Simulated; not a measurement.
Born–Oppenheimer molecular dynamics of C2H9NSi2 (14 atoms, charge 0, multiplicity 1). It starts from a relaxed structure.

The calculation used RKS B3LYP-D4/STO-3G.

```
ensemble        : NVT, Langevin thermostat
time step       : 0.5 fs
steps asked     : 400
set temperature : 1000 K
friction        : 0.05 /fs
seed            : 509374
```

First frame:

```xyz
14
Properties=species:S:1:pos:R:3
C -1.116 -1.536 0.156
Si -0.367 0.190 0.111
Si 1.422 0.354 1.483
C 0.121 0.600 -1.666
N -0.249 1.615 -2.422
H -1.992 -1.605 -0.501
H -1.439 -1.800 1.171
H -0.393 -2.293 -0.172
H -1.383 1.156 0.477
H 1.965 1.692 1.466
H 2.465 -0.560 1.079
H 1.052 0.037 2.843
H 0.824 -0.097 -2.169
H -0.923 2.217 -1.828
```

(1) What does the run give?

(2) What happens to the structure?

(3) How do temperature and energy run in time?

## Answers

(1) The run went to its last step.

| Quantity | Value |
| --- | --- |
| steps done | 400 |
| time covered | 200 fs |
| mean temperature over the second half | 905 K |
| spread of the potential energy over the second half | 23.5 meV per atom |
| mean potential energy of the second half above the start | 101.6 meV per atom |

A run of 0.2 ps of so small a system gives no equilibrium averages. Limits of this set-up: minimal basis.

(2) The same pairs are bonded in the first frame and the last. Pairs count as bonded within 1.25 times the sum of covalent radii (0.12 Å more for H–H). Another seed would give other details.

(3) 
```
time (fs)  T (K)  potential energy less start (eV)
      0.0    929                             0.000
     10.0    518                             0.913
     20.0    930                             0.840
     30.0    911                             0.951
     40.0    654                             1.912
     50.0   1018                             1.253
     60.0    848                             1.390
     70.0    778                             1.073
     80.0    897                             1.145
     90.0    947                             1.148
    100.0    854                             1.399
    110.0    977                             0.925
    120.0    828                             1.284
    130.0   1063                             1.254
    140.0    703                             1.182
    150.0    970                             1.209
    160.0   1242                             1.240
    170.0   1122                             1.425
    180.0    663                             2.232
    190.0    734                             1.702
    200.0    972                             1.898
```

Run time: 5.5 min on 1 thread of AMD EPYC 9R45 96-Core Processor (Zen 5), with other jobs on the host, peak memory 0.12 GiB.
